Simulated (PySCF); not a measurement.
**Correlation energy of Be (beryllium, neutral)**

[He] 2p2, high-spin 3P determinant (an excited configuration). Computed with PySCF 2.14 in dyall-av2z (11s7p2d, 42 functions), with the non-relativistic Hamiltonian (point nucleus). Frozen: 1s2; 2 electrons correlated; the 5 highest virtual orbitals of each spin left out.

With two correlated electrons CCSD is exact within the correlated space (frozen core and kept virtual orbitals).

```tsv
level	correlation energy (mhartree)
CCSD	-8.74
```

Diagnostics: T1 = 0.0042, D1 = 0.0059, largest double amplitude 0.054.

Cost of the coupled-cluster step: of the order of 0.18 core-seconds, for 2 correlated electrons.
